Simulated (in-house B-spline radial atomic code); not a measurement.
Inner levels of polonium as electrons are removed. A shift is the extra binding of the orbital against the neutral atom ([Xe] 4f14 5d10 6s2 6p1/2(2) 6p3/2(2)). The density at the nucleus is averaged over the nuclear charge. Computed with an all-electron radial atomic-structure program (B-spline basis): Dirac-Hartree-Fock, jj configuration that fills j = l - 1/2 first, finite nuclei.

A number in brackets counts the electrons of a j subshell.

```json
{"ion": "Po12+", "configuration": "[Xe] 4f14 5d3/2(4)", "shift of 3p1/2 (eV)": "214.34", "shift of 4f5/2 (eV)": "210.86", "shift of 2p1/2 (eV)": "217.11", "radius of 3p1/2 (bohr)": "0.15866", "radius of 4f5/2 (bohr)": "0.42106", "radius of 2p1/2 (bohr)": "0.052984", "Σ<r²> (bohr²)": "17.925"}
{"ion": "Po13+", "configuration": "[Xe] 4f14 5d3/2(3)", "shift of 3p1/2 (eV)": "241.7", "shift of 4f5/2 (eV)": "237.18", "shift of 2p1/2 (eV)": "245.04", "radius of 3p1/2 (bohr)": "0.15865", "radius of 4f5/2 (bohr)": "0.41993", "radius of 2p1/2 (bohr)": "0.052983", "Σ<r²> (bohr²)": "16.566"}
{"ion": "Po14+", "configuration": "[Xe] 4f14 5d3/2(2)", "shift of 3p1/2 (eV)": "269.86", "shift of 4f5/2 (eV)": "264.17", "shift of 2p1/2 (eV)": "273.82", "radius of 3p1/2 (bohr)": "0.15863", "radius of 4f5/2 (bohr)": "0.41876", "radius of 2p1/2 (bohr)": "0.052982", "Σ<r²> (bohr²)": "15.281"}
{"ion": "Po15+", "configuration": "[Xe] 4f14 5d3/2(1)", "shift of 3p1/2 (eV)": "298.78", "shift of 4f5/2 (eV)": "291.83", "shift of 2p1/2 (eV)": "303.44", "radius of 3p1/2 (bohr)": "0.15862", "radius of 4f5/2 (bohr)": "0.41753", "radius of 2p1/2 (bohr)": "0.052981", "Σ<r²> (bohr²)": "14.063"}
{"ion": "Po16+", "configuration": "[Xe] 4f14", "shift of 3p1/2 (eV)": "328.47", "shift of 4f5/2 (eV)": "320.13", "shift of 2p1/2 (eV)": "333.89", "radius of 3p1/2 (bohr)": "0.1586", "radius of 4f5/2 (bohr)": "0.41626", "radius of 2p1/2 (bohr)": "0.05298", "Σ<r²> (bohr²)": "12.905"}
{"ion": "Po17+", "configuration": "[Kr] 4d10 4f14 5s2 5p1/2(2) 5p3/2(3)", "shift of 3p1/2 (eV)": "?", "shift of 4f5/2 (eV)": "?", "shift of 2p1/2 (eV)": "?", "radius of 3p1/2 (bohr)": "?", "radius of 4f5/2 (bohr)": "?", "radius of 2p1/2 (bohr)": "?", "Σ<r²> (bohr²)": "?"}
{"ion": "Po18+", "configuration": "[Kr] 4d10 4f14 5s2 5p1/2(2) 5p3/2(2)", "shift of 3p1/2 (eV)": "393.8", "shift of 4f5/2 (eV)": "382.58", "shift of 2p1/2 (eV)": "401.87", "radius of 3p1/2 (bohr)": "0.15857", "radius of 4f5/2 (bohr)": "0.41364", "radius of 2p1/2 (bohr)": "0.052976", "Σ<r²> (bohr²)": "11.026"}
{"ion": "Po19+", "configuration": "[Kr] 4d10 4f14 5s2 5p1/2(2) 5p3/2(1)", "shift of 3p1/2 (eV)": "427.39", "shift of 4f5/2 (eV)": "414.58", "shift of 2p1/2 (eV)": "436.89", "radius of 3p1/2 (bohr)": "0.15856", "radius of 4f5/2 (bohr)": "0.41229", "radius of 2p1/2 (bohr)": "0.052974", "Σ<r²> (bohr²)": "10.137"}
{"ion": "Po20+", "configuration": "[Kr] 4d10 4f14 5s2 5p1/2(2)", "shift of 3p1/2 (eV)": "?", "shift of 4f5/2 (eV)": "?", "shift of 2p1/2 (eV)": "?", "radius of 3p1/2 (bohr)": "?", "radius of 4f5/2 (bohr)": "?", "radius of 2p1/2 (bohr)": "?", "Σ<r²> (bohr²)": "?"}
{"ion": "Po21+", "configuration": "[Kr] 4d10 4f14 5s2 5p1/2(1)", "shift of 3p1/2 (eV)": "497.6", "shift of 4f5/2 (eV)": "481.5", "shift of 2p1/2 (eV)": "510.54", "radius of 3p1/2 (bohr)": "0.15854", "radius of 4f5/2 (bohr)": "0.40908", "radius of 2p1/2 (bohr)": "0.052971", "Σ<r²> (bohr²)": "8.5325"}
{"ion": "Po22+", "configuration": "[Kr] 4d10 4f14 5s2", "shift of 3p1/2 (eV)": "534.24", "shift of 4f5/2 (eV)": "516.43", "shift of 2p1/2 (eV)": "549.17", "radius of 3p1/2 (bohr)": "0.15855", "radius of 4f5/2 (bohr)": "0.40724", "radius of 2p1/2 (bohr)": "0.05297", "Σ<r²> (bohr²)": "7.8119"}
{"ion": "Po23+", "configuration": "[Kr] 4d10 4f14 5s1", "shift of 3p1/2 (eV)": "572.56", "shift of 4f5/2 (eV)": "552.7", "shift of 2p1/2 (eV)": "589.25", "radius of 3p1/2 (bohr)": "0.15853", "radius of 4f5/2 (bohr)": "0.40547", "radius of 2p1/2 (bohr)": "0.052968", "Σ<r²> (bohr²)": "7.1489"}
{"ion": "Po24+", "configuration": "[Kr] 4d10 4f14", "shift of 3p1/2 (eV)": "611.45", "shift of 4f5/2 (eV)": "589.44", "shift of 2p1/2 (eV)": "629.99", "radius of 3p1/2 (bohr)": "0.15851", "radius of 4f5/2 (bohr)": "0.40372", "radius of 2p1/2 (bohr)": "0.052965", "Σ<r²> (bohr²)": "6.5049"}
{"ion": "Po25+", "configuration": "[Kr] 4d10 4f5/2(6) 4f7/2(7)", "shift of 3p1/2 (eV)": "670.61", "shift of 4f5/2 (eV)": "641.58", "shift of 2p1/2 (eV)": "687.71", "radius of 3p1/2 (bohr)": "0.15849", "radius of 4f5/2 (bohr)": "0.39812", "radius of 2p1/2 (bohr)": "0.052968", "Σ<r²> (bohr²)": "6.1961"}
{"ion": "Po26+", "configuration": "[Kr] 4d10 4f5/2(6) 4f7/2(6)", "shift of 3p1/2 (eV)": "731.31", "shift of 4f5/2 (eV)": "694.89", "shift of 2p1/2 (eV)": "746.97", "radius of 3p1/2 (bohr)": "0.15848", "radius of 4f5/2 (bohr)": "0.39274", "radius of 2p1/2 (bohr)": "0.05297", "Σ<r²> (bohr²)": "5.903"}
{"ion": "Po27+", "configuration": "[Kr] 4d10 4f5/2(6) 4f7/2(5)", "shift of 3p1/2 (eV)": "793.55", "shift of 4f5/2 (eV)": "749.35", "shift of 2p1/2 (eV)": "807.77", "radius of 3p1/2 (bohr)": "0.15845", "radius of 4f5/2 (bohr)": "0.38756", "radius of 2p1/2 (bohr)": "0.052972", "Σ<r²> (bohr²)": "5.6243"}
{"ion": "Po28+", "configuration": "[Kr] 4d10 4f5/2(6) 4f7/2(4)", "shift of 3p1/2 (eV)": "857.3", "shift of 4f5/2 (eV)": "804.95", "shift of 2p1/2 (eV)": "870.1", "radius of 3p1/2 (bohr)": "0.15843", "radius of 4f5/2 (bohr)": "0.38257", "radius of 2p1/2 (bohr)": "0.052975", "Σ<r²> (bohr²)": "5.3588"}
{"ion": "Po29+", "configuration": "[Kr] 4d10 4f5/2(6) 4f7/2(3)", "shift of 3p1/2 (eV)": "?", "shift of 4f5/2 (eV)": "?", "shift of 2p1/2 (eV)": "?", "radius of 3p1/2 (bohr)": "?", "radius of 4f5/2 (bohr)": "?", "radius of 2p1/2 (bohr)": "?", "Σ<r²> (bohr²)": "?"}
{"ion": "Po30+", "configuration": "[Kr] 4d10 4f5/2(6) 4f7/2(2)", "shift of 3p1/2 (eV)": "989.27", "shift of 4f5/2 (eV)": "919.49", "shift of 2p1/2 (eV)": "999.28", "radius of 3p1/2 (bohr)": "0.15837", "radius of 4f5/2 (bohr)": "0.37312", "radius of 2p1/2 (bohr)": "0.05298", "Σ<r²> (bohr²)": "4.8638"}
{"ion": "Po31+", "configuration": "[Kr] 4d10 4f5/2(6) 4f7/2(1)", "shift of 3p1/2 (eV)": "1057.46", "shift of 4f5/2 (eV)": "978.43", "shift of 2p1/2 (eV)": "1066.12", "radius of 3p1/2 (bohr)": "0.15833", "radius of 4f5/2 (bohr)": "0.36862", "radius of 2p1/2 (bohr)": "0.052983", "Σ<r²> (bohr²)": "4.6327"}
```

(1) Fill in the row of Po17+.

(2) Fill in the row of Po20+.

(3) Fill in the row of Po29+.

Answers

(1) shift of 3p1/2 (eV): 360.83; shift of 4f5/2 (eV): 351.09; shift of 2p1/2 (eV): 367.53; radius of 3p1/2 (bohr): 0.15859; radius of 4f5/2 (bohr): 0.41497; radius of 2p1/2 (bohr): 0.052978; Σ<r²> (bohr²): 11.948.

(2) shift of 3p1/2 (eV): 461.58; shift of 4f5/2 (eV): 447.09; shift of 2p1/2 (eV): 472.61; radius of 3p1/2 (bohr): 0.15854; radius of 4f5/2 (bohr): 0.41092; radius of 2p1/2 (bohr): 0.052972; Σ<r²> (bohr²): 9.2778.

(3) shift of 3p1/2 (eV): 922.55; shift of 4f5/2 (eV): 861.66; shift of 2p1/2 (eV): 933.93; radius of 3p1/2 (bohr): 0.1584; radius of 4f5/2 (bohr): 0.37776; radius of 2p1/2 (bohr): 0.052977; Σ<r²> (bohr²): 5.1056.

Timing: 21 timed runs behind this took 0.6 to 2.7 s of wall time each (median 0.94 s), on one thread (processor not recorded).
